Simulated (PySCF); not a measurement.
Electric field gradients and quadrupole coupling constants

Compound: CH₁₀GeOSi₂.
Geometry (PBE0-D3(BJ)/def2-SVP, Å), atoms numbered from 1 in this order:
```xyz
15
CH10GeOSi2 angstrom
C     -3.2560   -0.3023    0.1439
O     -1.9291   -0.7146   -0.0373
Si    -0.6321    0.3337    0.0214
Si     1.3159   -0.9069   -0.3326
Ge     3.1872    0.5686   -0.4521
H     -3.4213    0.1315    1.1478
H     -3.5638    0.4495   -0.6070
H     -3.9154   -1.1771    0.0382
H     -0.5763    1.0296    1.3506
H     -0.7709    1.4001   -1.0258
H      1.5198   -1.8764    0.7887
H      1.2075   -1.6672   -1.6165
H      3.3311    1.3619    0.8605
H      4.4883   -0.2192   -0.6920
H      3.0014    1.5717   -1.6063
```

Field gradients from the PBE0/pcSseg-1 density (PySCF, non-relativistic), principal values in atomic units, ordered |Vxx| ≤ |Vyy| ≤ |Vzz|:

```csv
atom,Vxx,Vyy,Vzz
O2,-0.4726,-1.2884,1.7610
Ge5,-0.0351,-0.0515,0.0866
```

Q: Find the asymmetry η = (Vxx − Vyy)/Vzz and the couplings χ = eQV/h (234.96 MHz × Q in barn × V in au), with Q(17O) = −0.0256 b, Q(73Ge) = −0.196 b.

A: 
| atom | environment | nucleus | η | χzz (MHz) | χxx (MHz) | χyy (MHz) |
| --- | --- | --- | --- | --- | --- | --- |
| O2 | silyl ether oxygen | 17O | 0.46 | -10.59 | 2.84 | 7.75 |
| Ge5 | germanium bonded to Si and 3 H | 73Ge | 0.19 | -3.989 | 1.615 | 2.374 |

The tensor is traceless: Vxx + Vyy + Vzz = 0.

Q: What is Vzz at O2 in SI units (1 au = 9.71736 × 10²¹ V/m²)?

A: 1.7610 au = 17.112 × 10²¹ V/m².

Q: And the gradient at the other heavy atoms, for which no coupling is worked out here?

A: 
| atom | environment | Vzz (au) | η |
| --- | --- | --- | --- |
| C1 | methoxy carbon | 0.397 | 0.07 |
| Si3 | oxygen-bound silicon | 0.434 | 0.08 |
| Si4 | SiH2 silicon | 0.124 | 0.13 |

Q: What couplings would deuterons (Q(2H) = 0.00286 b) have in place of the hydrogens, at this geometry?

A: 
```
atom  bonded to  bond length (Å)  Vzz (au)     η  χzz (kHz)
  H6         C1            1.106    0.2741  0.09        184
  H7         C1            1.106    0.2736  0.09        184
  H8         C1            1.101    0.2844  0.07        191
  H9        Si3            1.501    0.1335  0.05         90
 H10        Si3            1.501    0.1336  0.05         90
 H11        Si4            1.496    0.1421  0.01         95
 H12        Si4            1.496    0.1423  0.01         96
 H13        Ge5            1.540    0.1340  0.01         90
 H14        Ge5            1.540    0.1344  0.01         90
 H15        Ge5            1.540    0.1340  0.01         90
```

The structure is a single PBE0-D3(BJ)/def2-SVP conformer in the gas phase; no vibrational or solvent corrections. The calculation is non-relativistic, for germanium too. The basis is small and wasn't made for field gradients, so the couplings can be 20 % off.

Cost: the PBE0/pcSseg-1 NMR shielding run behind this (15 atoms in its input) took 22 s of wall time on one thread of Arm Neoverse V1, with a peak memory of 1 GiB. The host was shared, so the time is rough.
